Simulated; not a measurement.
**Which is lower?**

The two ends of one reaction step of CH10AsNSi, closed shell (PBE0-D4/def2-TZVP).

A:

```xyz
14
angstrom
Si 0.0755 -0.0085 -1.0389
C -0.0093 -1.5000 0.0872
H 1.4662 0.5228 -1.0122
H -0.8650 1.0255 -0.5230
N -0.3312 -0.2702 -2.6894
H 1.1018 1.5845 1.7338
As -0.0874 2.2440 2.4162
H 0.2791 -1.2285 1.1068
H 0.6652 -2.2891 -0.2551
H -1.0215 -1.9115 0.1211
H -1.2883 -0.4091 -2.9682
H 0.3007 -0.7550 -3.3049
H 0.5410 2.0758 3.7935
H -0.8268 0.9196 2.5331
```

B:

```
atom    x (Å)    y (Å)    z (Å)
 Si1  -0.1422   0.5574  -1.1620
  C2   0.2334  -2.0950   1.8223
  H3   1.2074  -0.0035  -0.8980
  H4  -1.1528  -0.5325  -1.2093
  N5  -0.0762   1.3046  -2.7096
  H6   1.0758  -1.4562   1.5581
 As7  -0.8358   2.0050   0.5914
  H8   0.5874  -3.1118   1.9907
  H9  -0.4918  -2.0942   1.0087
 H10  -0.2381  -1.7189   2.7299
 H11  -0.9155   1.6667  -3.1333
 H12   0.7194   1.8743  -2.9488
 H13   0.5439   2.6400   0.7041
 H14  -0.5150   0.9643   1.6557
```

Basis: def2-TZVPP; cores frozen in the correlated methods. Filled d shells of the heavier atoms are correlated. The def2 sets are not built for correlating such inner shells, so the correlated values are less sure here. B3LYP uses VWN-RPA correlation.

Task: Which structure is lower at CCSD(T), and by how much? (An estimate is asked for; the value comes from the calculation.)

Result: Computed: B, by 0.321 eV (electronic energy, against the other). By their contacts, A is a complex of CH₇NSi ([CH3][SiH2][NH2]) + AsH₃ and B is a complex of SiAsNH₆ ([NH2][SiH2][AsH2]) + CH₄.

All methods give the same order:

```tsv
method	E(B) − E(A) (eV)
SPW92	-0.334
PBE-D4	-0.403
BLYP-D4	-0.361
r2SCAN-D4	-0.372
B97M-V	-0.307
PBE0-D4	-0.385
B3LYP-D4	-0.350
r2SCAN0-D4	-0.364
BHLYP-D4	-0.335
CAM-B3LYP-D4	-0.298
wB97X-V	-0.315
wB97M-V	-0.300
B2PLYP	-0.342
PBE-QIDH	-0.362
RPA on PBE	-0.293
HF	-0.294
MP2	-0.350
CCSD	-0.308
CCSD(T)	-0.321
```

T1 diagnostic: at most 0.011.

Labels in which every atom is bracketed show which atoms are joined, not bond orders.

For scale, one of the runs: CCSD(T)/def2-TZVPP, 292 basis functions, launched by `dft run in.yaml --threads 8 --pin off --events-out ev --progress --plain --max-ram 19148MiB`. Hardware: 8 CPU threads of an Arm Neoverse V1, shared host. Wall time 4.2 min; peak host memory 8.8 GiB.
